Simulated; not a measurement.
The numbers below are computed, except where a source is named.
Spin polarisation of the 7p5 shell in neutral tennessine. Start: [Rn] 5f14 6d10 7s2 7p(up 2.5, down 2.5); electrons of 7p are moved from spin down to spin up, other shells keep equal spins. Level of theory: non-relativistic Kohn-Sham, PBE, spin-polarised, spherical densities, point nucleus (a radial shooting solver on a logarithmic mesh with Libxc functionals).

| moment (Bohr magnetons) | E - E(0) (eV) | e(7p up) (eV) | e(7p down) (eV) | 7s down minus up (eV) | 6d down minus up (eV) | 6p down minus up (eV) |
|---|---|---|---|---|---|---|
| 0 | 0.000 | -6.395 | -6.395 | 0.000 | 0.000 | 0.000 |
| 0.25 | -0.008 | -6.457 | -6.331 | 0.123 | 0.020 | 0.011 |
| 0.5 | -0.032 | -6.517 | -6.264 | 0.247 | 0.040 | 0.022 |
| 0.75 | -0.071 | -6.575 | -6.194 | 0.371 | 0.061 | 0.033 |
| 1 | -0.127 | -6.630 | -6.122 | 0.494 | 0.081 | 0.044 |

At moment 1 the spin-polarisation energy is -0.127 eV and the 7p exchange splitting 0.507 eV, that is 0.507 eV per Bohr magneton; E = -I m^2/4 would give I = 0.507 eV.

Timing: 5 timed runs behind this needed 0.22 to 0.23 s of wall time each (median 0.22 s), on one thread (processor not recorded).
